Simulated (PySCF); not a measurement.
Compound: AuCl3(SMe2), C₂H₆AuCl₃S (singlet state).
SMILES: `C[S](C)->[Au]([Cl])([Cl])[Cl]`

Computed, not measured: PBE0-D3(BJ)/def2-SVP geometry optimisation, gas phase, def2 core potentials past Kr in PySCF 2.14.0.

Masses are those of the commonest isotopes; rigid-rotor values at the optimised geometry. 

(1) Give the principal moments of inertia and the rotational constants in cm⁻¹.

(2) Classify the top.

(3) What does the inertial defect say?

(4) Where do the levels up to J = 2 lie, in K?

(5) Which lines would a microwave search look for?

(6) Estimate the classical rotational partition function at 25 K, 100 K and 500 K.

Answers

(1) Ia = 457.92, Ib = 645.79, Ic = 1064.21 u·Å²; 505379 MHz·u·Å²/I gives 1104, 782.6 and 474.9 MHz, that is A = 0.03681, B = 0.02610, C = 0.01584 cm⁻¹.

(2) An asymmetric top. Ray's parameter κ = (2B − A − C)/(A − C) = -0.021; −1 is the prolate and +1 the oblate limit.

(3) Not planar: Δ = Ic − Ia − Ib = -39.51 u·Å². For a rigid frame Δ = −2 Σ m c², so Σ m c² = 19.76 u·Å² lies off the ab plane: 5.34 from hydrogen and 14.42 from heavier atoms. The atom farthest from that plane is 1.60 Å away.

(4) Above 0(0,0), as E/k:
J = 1: 1(0,1) 0.060, 1(1,1) 0.076, 1(1,0) 0.091
J = 2: 2(0,2) 0.174, 2(1,2) 0.182, 2(1,1) 0.226, 2(2,1) 0.272, 2(2,0) 0.279

(5) The dipole components are |μa| = 8.18 D, |μb| = 0.00 D, |μc| = 1.12 D; the mirror of this Cs structure is the ac plane, so μb vanishes by symmetry (the 0.01 D computed is a residue) and there are no b-type lines. The squared components, which scale the intensities, stand as 1.00 : 0.02 (a : c). Some lines, for components of 0.1 D or more:

```csv
type,branch,"J(Ka,Kc)",MHz,lower level (cm⁻¹)
a,Q,"1(1,0) ← 1(1,1)",308,0.053
c,Q,"1(1,1) ← 1(0,1)",321,0.042
a,Q,"2(1,1) ← 2(1,2)",923,0.126
c,Q,"2(2,1) ← 2(1,1)",963,0.157
a,R,"1(0,1) ← 0(0,0)",1257,0.000
c,R,"1(1,0) ← 0(0,0)",1886,0.000
a,R,"2(1,2) ← 1(1,1)",2207,0.053
a,R,"2(0,2) ← 1(0,1)",2376,0.042
a,R,"2(1,1) ← 1(1,0)",2823,0.063
c,R,"2(1,1) ← 1(0,1)",3451,0.042
c,R,"2(2,0) ← 1(1,0)",3925,0.063
c,R,"2(2,1) ← 1(1,1)",4093,0.053
```

(6) Point group Cs, symmetry number σ = 1; q = (√π/σ)·√((kT/h)³/(ABC)), k/h = 20836.6 MHz/K: 32900 at 25 K, 263000 at 100 K, 2940000 at 500 K.

No frequency check. Zero-point vibration and centrifugal distortion are left out. A rigid rotor knows nothing of internal rotation, which can split or shift real lines. Quadrupole hyperfine structure (35Cl) is left out.

Timing: the PBE0-D3(BJ)/def2-SVP geometry optimisation behind this (13 atoms in its input) took 1.8 min on one thread of Arm Neoverse V2, with a peak memory of 0.72 GiB. The host was shared, so the time is rough.
